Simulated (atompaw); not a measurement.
**Pseudopotential generation for chromium: PAW (atompaw), PBE, scalar-relativistic.**

atompaw 4.2.0.5 input, output lines left out:

```
Cr 24
GGA-PBE scalarrelativistic loggrid 1500 logderivrange -6 5 276
4 4 3 0 0 0
4 0 0
4 1 0
3 2 4.5
0 0 0
c
c
c
v
c
v
v
v
2
2.85 2.20 2.60 2.65
y
0.65
n
n
y
-0.85
n
custom polynom gramschmidtortho sinc
3 0.5 troulliermartins
2.85
2.85
1.60
2.85
1.75
1.75
```

All-electron outer shells of the reference configuration (PBE, scalar-relativistic, ld1.x):

```json
{"shell": "3s", "level (eV)": "-87.56", "outermost node (bohr)": "0.36", "outermost maximum (bohr)": "0.78"}
{"shell": "3p", "level (eV)": "-58.98", "outermost node (bohr)": "0.33", "outermost maximum (bohr)": "0.80"}
{"shell": "3d", "level (eV)": "-15.90", "outermost node (bohr)": "–", "outermost maximum (bohr)": "0.84"}
{"shell": "4s", "level (eV)": "-14.06", "outermost node (bohr)": "1.11", "outermost maximum (bohr)": "2.45"}
{"shell": "4p", "level (eV)": "-9.48", "outermost node (bohr)": "1.22", "outermost maximum (bohr)": "3.00"}
```

Question: Does the generator finish with these settings?

Answer: No. atompaw 4.2.0.5 stopped with "atompaw: The overlap operator has at least one negative eigenvalue!": the overlap operator built from these waves and projectors is not positive definite.

The atompaw run behind this lasted 2.2 s of wall time on one thread (processor not recorded).
